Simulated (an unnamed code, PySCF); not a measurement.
Molecule: sum formula NH5F, net charge 1, singlet state. It need not be the lowest isomer of its formula. 
Structure (B3LYP-D3(BJ)/def2-TZVP (unnamed code) minimum search):
SMILES: F.[NH4+]
```xyz
7

N      0.3126     1.2545    -0.3964
H      0.1873     0.2533    -0.1630
H     -0.5071     1.5886    -0.9098
H      1.1480     1.3799    -0.9732
F     -0.3512    -1.2873     0.4271
H     -0.2678    -2.2119     0.5097
H      0.4125     1.7944     0.4670
```
Charge +1, spin multiplicity 1.

Total electronic energies in hartree. Valence correlation only, unless marked. Spin-orbit coupling is left out. Non-relativistic unless marked X2C. CBS marks a two-point X^-3 extrapolation of the correlation energy; Hartree-Fock from the larger set. The bracket is a focal-point correction in the basis named.

```
level                                                            program  energy (Eh)
--------------------------------------------------------  --------------  -----------
HF/cc-pVDZ                                                       unnamed   -156.58570
revPBE/def2-TZVPD                                                unnamed   -157.38190
BP86/def2-TZVPD                                                    PySCF   -157.43226
B3LYP-D3(BJ)/def2-TZVPD                                  unnamed + dftd3   -157.43992
B3LYP/def2-TZVPD                                                 unnamed   -157.43691
PBE0-D3(BJ)/def2-TZVP                                    unnamed + dftd3   -157.26842
BHLYP-D4/def2-TZVPD                                      unnamed + dftd4   -157.35804
RI-MP2/cc-pVQZ                                                   unnamed   -157.19758
SCS-MP2/STO-3G                                                   unnamed   -154.55560
CCSD/cc-pwCVTZ                                                   unnamed   -157.17041
CCSD(T)/cc-pVTZ                                                  unnamed   -157.17483
X2C-CCSD(T)/cc-pVTZ-DK                                           unnamed   -157.29023
RI-MP2/CBS(cc-pVTZ,cc-pVQZ)+[CCSD(T)-MP2]/cc-pVDZ                unnamed    -157.2555
RI-MP2/CBS(def2-TZVPP,def2-QZVPP)+[CCSD(T)-MP2]/def2-SVP         unnamed    -157.2576
RI-MP2/CBS(cc-pVTZ,cc-pVQZ)+[CCSD(T)-MP2]/cc-pVTZ                unnamed    -157.2571
```

Totals of different functionals don't rank their quality; only differences between species are comparable.
